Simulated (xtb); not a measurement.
CH₅Si, charge +1, singlet, from a rough starting geometry (a state made from the parent by changing its charge).

Input for xtb:
```
$ xtb mol.xyz --gfn 2 --chrg 1 --opt vtight --json

# file mol.xyz
7

C     -0.85920208    -0.12782973    -0.06282234
Si     1.01033241     0.10787396    -0.00511958
H     -1.37432996     0.44224123    -0.75455603
H     -1.10873750    -1.18890806    -0.20095675
H     -1.26964169     0.13644256     0.90735932
H      1.60586903     1.51402181     0.03006258
H      1.93722222    -0.97812152    -0.03582502
```

### Question
What does this run give for the HOMO-LUMO gap, total energy at the end of the optimisation?

### Answer

```
Property                                            Value
-------------------------------------------  ------------
HOMO-LUMO gap                                     4.17 eV
total energy at the end of the optimisation  -5.967165 Ha
```
